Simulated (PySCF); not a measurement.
CH5FGaN.
Atom-mapped SMILES: `[CH3:1][NH:2][GaH:3][F:4]` (hydrogens: H5, H6, H7 on C1; H8 on N2; H9 on Ga3)

Torsions of this conformer, `[CH3:1][NH:2][GaH:3][F:4]`: C1–N2–Ga3–F4 180°.

The closed-shell ground state was solved at several levels (PySCF, density fitting, gas phase). Geometry: GFN2-xTB, one conformer, isolated molecule. Relativistic effects, spin–orbit coupling among them, are left out although an element past zinc is present.

```tsv
level	basis functions	total energy (Eh)	HOMO (eV)	LUMO (eV)	gap (eV)	dipole (D)
PBE0/pcSseg-1	117	-2119.9303	-6.97	-0.38	6.59	2.77
wB97X-D/def2-SVPD	141	-2120.2384	-8.97	1.11	10.08	2.79
```

(1) What might B3LYP/pcJ-1 (pcSseg-1 on Ga) (172 basis functions) give for the same quantities?

(2) Over all these levels, which gives the widest orbital gap and which the narrowest?

(3) How far do the dipole and the HOMO energy spread over the levels?

Results:

(1) Total energy -2120.4807 Eh, HOMO -6.74 eV, LUMO -0.66 eV, gap 6.08 eV, dipole 2.77 D.

(2) wB97X-D/def2-SVPD (range-separated hybrid) has the widest, 10.08 eV, and B3LYP/pcJ-1 (pcSseg-1 on Ga) (global hybrid, 20 % exact exchange) the narrowest, 6.08 eV. Functional and basis both differ between the two, so the spread mixes both effects.

(3) The dipole runs from 2.77 to 2.79 D (mean 2.78 D) and the HOMO from -8.97 to -6.74 eV.

The pairwise dispersion term of wB97X-D wasn't added to the energies; at a given geometry it leaves orbitals and properties as they are.

Cost: 3 timed runs behind this (inputs of 9 atoms) needed 17 to 53 s of wall time each, on one thread of Arm Neoverse N1. Of these: PBE0/pcSseg-1 NMR shielding, 17 s; TDDFT wB97X-D/def2-SVPD, 26 s. The times give a sense of scale, and aren't a controlled comparison. The hosts were shared, so the times are rough.
